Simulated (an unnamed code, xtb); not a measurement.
One start, two levels: Au2Cl2, start arrangement: both ligands on one centre, atom Au1.

```xyz
4

Au    -0.0263    -0.0557    -0.0586
Au     0.8143     1.7261     1.8168
Cl    -0.5028     0.6811    -2.2709
Cl    -0.2852    -2.3515     0.5127
```
Charge 0, spin multiplicity 1.

With GFN2-xTB (xtb 6.7.1) the first stationary point (first-order saddle, 70i cm⁻¹; C2v, probably held by the symmetry of the start) lies 117.1 kJ/mol below the start; after following the imaginary mode down by a further 28.74 kJ/mol, the atoms rearrange to a network that is planar, 4 bonds (1 Au with 2 neighbours, 1 Au with 3 neighbours, 1 Cl with 1 neighbour, 1 Cl with 2 neighbours); point group Cs.

Question: What does PBE0-D3(BJ)/def2-TZVP with def2 ECPs, restricted (unnamed code) give from the same start?

Answer: The same connectivity: the first stationary point (first-order saddle, 44i cm⁻¹; C2v, probably held by the symmetry of the start) lies 168.7 kJ/mol below the start; after following the imaginary mode down by a further 22.76 kJ/mol, the atoms rearrange to a network that is planar, 4 bonds (1 Au with 2 neighbours, 1 Au with 3 neighbours, 1 Cl with 1 neighbour, 1 Cl with 2 neighbours); point group Cs.
Bonds (Å): Au1–Au2 2.728, Au1–Cl3 2.347, Au1–Cl4 2.238, Au2–Cl3 2.382; angles (°): Au2–Au1–Cl3 55.4, Au2–Au1–Cl4 123.8, Cl3–Au1–Cl4 179.2, Au1–Au2–Cl3 54.2, Au1–Cl3–Au2 70.5. Spin–orbit coupling is left out, which matters for heavy atoms. Bonds are judged by distance (1.2 times the sum of covalent radii, 1.32 for bridging hydrogen, 1.5 where pieces are held stiffly; atoms across a flat four-ring of two O, N, S or halogen bridges, and doubly bridged s-block atoms, are not joined).
